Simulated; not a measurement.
A set of 12 reactions (ligand exchange), with CCSD(T)/CBS values in kJ/mol:

```csv
reaction,ΔE
`BN[SiH3]` + `S[SiH2]S` → `[SiH3]S[SiH2]S` + `BN`,-26.1
`C[SiH2][B](N)[AlH2]` + `C[SiH](O)F` → `C[SiH](F)[O][AlH2]` + `C[SiH2]BN`,-197.3
`CC(C)[NH][AlH2]` + `C/C=C/S` → `C/C=C\[S][AlH2]` + `CC(C)N`,-18.4
`C#[C][AlH][CH2]C` + HI → `C[CH2][AlH][I]` + `C#C`,-101.9
`CC(N)([SiH3])S` + `S[SiH2]S` → `[SiH3]S[SiH2]S` + `CC(N)S`,-66.3
`C#C[SiH2][SiH2]C` + HBr → `C[SiH2][SiH2]Br` + `C#C`,-58.5
`CBO[SiH](O)F` + `NC=[Se]` → `CBNC=[Se]` + `O[SiH](O)F`,16.9
`[BH2][Al]([CH3])[O][AlH2]` + NH₃ → `[BH2][Al]([CH3])[NH2]` + `[OH][AlH2]`,68.3
`FC[SiH2]CS` + HBr → `FC[SiH2]Br` + CH₃SH,-96.9
`[SiH3][SiH2]Br` + `N[SiH2]F` → `F[SiH2]N[SiH2][SiH3]` + HBr,45.4
`CCB(Cl)Br` + H–F → `CCB(F)Br` + HCl,-49.5
`CO[Si](O)(O)O[SiH3]` + `O[Si]S` → `[SiH3]O[Si]S` + `CO[Si](O)(O)O`,10.9
```

Computed with an electronic-structure code on PBE0-D4/def2-TZVP structures; ΔE is electronic, products minus reactants. CCSD(T)/CBS adds triple-zeta CCSD(T) − MP2 to the extrapolated MP2 energy (def2 sets, frozen cores). This one scheme is used for every species. Double bonds are as drawn, so ΔE can hold a change between cis and trans. Functionals use def2-TZVPP. B3LYP here is the variant with VWN-RPA as its local correlation; programs differ in this. Elements past krypton have def2 core potentials. For Br, I, Se outer-core shells are correlated without core-valence functions, which leaves a few kJ/mol of doubt a bond. Scalar relativity is left out up to krypton. Each species was taken in one conformer, which may not be the lowest.

Problem. Give the mean, mean absolute and largest difference (level minus CCSD(T)/CBS, kJ/mol) for: PBE-D4, PBE0-D4, ωB97M-V, B2PLYP, PBE, r2SCAN, B3LYP, HF/def2-TZVPP, SCS-MP2/def2-TZVPP, CCSD(T)/def2-TZVPP, HF/def2-QZVPP, SCS-MP2/def2-QZVPP, MP2/CBS(def2), CCSD/CBS(def2). (Best estimate.)

Solution. The program gave:
```json
{"level": "PBE-D4", "mean": "2.1", "mean absolute": "5.5", "largest": "21.8"}
{"level": "PBE0-D4", "mean": "0.3", "mean absolute": "3.9", "largest": "14.4"}
{"level": "ωB97M-V", "mean": "0.3", "mean absolute": "2.5", "largest": "-8.6"}
{"level": "B2PLYP", "mean": "1.0", "mean absolute": "4.8", "largest": "11.9"}
{"level": "PBE", "mean": "2.0", "mean absolute": "5.4", "largest": "20.0"}
{"level": "r2SCAN", "mean": "0.0", "mean absolute": "3.2", "largest": "-9.6"}
{"level": "B3LYP", "mean": "1.9", "mean absolute": "6.7", "largest": "19.1"}
{"level": "HF/def2-TZVPP", "mean": "-1.2", "mean absolute": "12.9", "largest": "-27.2"}
{"level": "SCS-MP2/def2-TZVPP", "mean": "0.7", "mean absolute": "3.8", "largest": "-10.6"}
{"level": "CCSD(T)/def2-TZVPP", "mean": "1.6", "mean absolute": "3.5", "largest": "7.5"}
{"level": "HF/def2-QZVPP", "mean": "-1.2", "mean absolute": "13.5", "largest": "-28.2"}
{"level": "SCS-MP2/def2-QZVPP", "mean": "-0.2", "mean absolute": "2.8", "largest": "-11.3"}
{"level": "MP2/CBS(def2)", "mean": "-1.9", "mean absolute": "4.3", "largest": "9.7"}
{"level": "CCSD/CBS(def2)", "mean": "-0.2", "mean absolute": "2.3", "largest": "-4.2"}
```

The largest T1 diagnostic in the set is 0.017, for `CBNC=[Se]` (customary mark 0.02).

CCSD(T)/CBS is a level of theory with its own doubt, and the functionals carry their triple-zeta basis error, so these figures describe this set and don't rank the functionals.

Wall times of runs on species here (2 to 15 atoms): PBE-D4/def2-TZVPP single point (43 runs), 0.2 to 3.8 s each on 2 to 4 threads, plus one NVIDIA H100 GPU for one of the runs; B97M-V/def2-TZVPP single point (30 runs), 0.45 to 22 s each on 2 to 4 threads; CCSD(T)/def2-QZVPP single point (12 runs), 0.75 s to 9 min each on 2 to 4 threads, plus one NVIDIA H100 GPU for 2 of the runs; PBE0-D4/def2-TZVP relaxation (43 runs), 0.65 s to 3.2 min each on 2 to 4 threads, plus one NVIDIA H100 GPU for one of the runs; MP2/def2-QZVPP single point (31 runs), 4.8 to 48 s each on 2 to 4 threads, plus one NVIDIA H100 GPU for one of the runs; CCSD(T)/def2-TZVPP single point (43 runs), 0.25 s to 17 min each on 2 to 4 threads, plus one NVIDIA H100 GPU for 3 of the runs. They ran on various AMD EPYC, Arm Neoverse and Intel Xeon processors (where recorded). Some hosts and some GPUs were shared, so the times are rough. The program was a development build.
